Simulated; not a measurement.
Basis sets compared for Ag(CO)Br (AgCBrO). Total charge 0; singlet. Geometry PBE0-D4/def2-SVP. The program on 4 threads of Arm Neoverse V2 on a shared host; times are rough, and most runs start from earlier orbitals.

```xyz
4

Ag   -0.007    0.634   -0.278
C     0.028   -1.196    0.566
O     0.041   -2.227    1.020
Br   -0.061    2.789   -1.307
```

In the def2 sets Ag takes a core potential; there is no spin–orbit coupling.

Binding counts from free atoms (Ag doublet, C triplet, O triplet, Br doublet) in the same basis, without a counterpoise term.

| level | functions | energy (Eh) | HOMO (eV) | LUMO (eV) | binding per atom (eV) | wall time |
| --- | --- | --- | --- | --- | --- | --- |
| PBE-D4/def2-SVP | 91 | -2833.6144 | -6.09 | -3.48 | 4.05 | 0.65 s |
| PBE-D4/def2-TZVP | 150 | -2834.0988 | -6.25 | -3.54 | 4.01 | 0.95 s |
| r2SCAN-D4/def2-TZVP | 150 | -2834.5698 | -6.48 | -3.42 | 3.87 | 2.2 s |
| PBE0-D4/def2-SVP | 91 | -2833.6760 | -7.11 | -2.62 | 3.82 | 1.1 s |
| PBE0-D4/def2-TZVP | 150 | -2834.1591 | -7.27 | -2.65 | 3.79 | 1.4 s |

Question: Estimate the rows for PBE-D4/def2-TZVPD, r2SCAN-D4/def2-TZVPD, PBE0-D4/def2-TZVPD.

Answer: 
```csv
level,functions,energy (Eh),HOMO (eV),LUMO (eV),binding per atom (eV),wall time
PBE-D4/def2-TZVPD,174,-2834.1001,-6.29,-3.58,4.01,1.6 s
r2SCAN-D4/def2-TZVPD,174,-2834.5708,-6.51,-3.44,3.87,3.1 s
PBE0-D4/def2-TZVPD,174,-2834.1602,-7.30,-2.68,3.79,2.1 s
```
